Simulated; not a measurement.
Po LXVI, configuration [Ar] 3d1. Calculated with a radial shooting solver on a logarithmic mesh with Libxc functionals: Dirac Kohn-Sham, relativistic LDA (MacDonald-Vosko exchange, VWN5 correlation), spin-unpolarised, spherical densities, finite nucleus; open shells fill j = l - 1/2 first; Fermi nuclear charge, rms radius 5.5628 fm.

Spin-orbit splittings of the eigenvalues, e(l+1/2) - e(l-1/2), with zeta = 2 splitting/(2l+1) and mean radii in bohr:

| shell | occ. | splitting (eV) | zeta (eV) | <r> j=l-1/2 | <r> j=l+1/2 |
|---|---|---|---|---|---|
| 2p | 6 | 2455 | 1637 | 0.05274 | 0.06163 |
| 3p | 6 | 639.9 | 426.6 | 0.1489 | 0.1626 |
| 3d | 1 | 144.7 | 57.89 | 0.1389 | 0.1431 |

The calculation behind this took 0.06 s on one thread (processor not recorded).
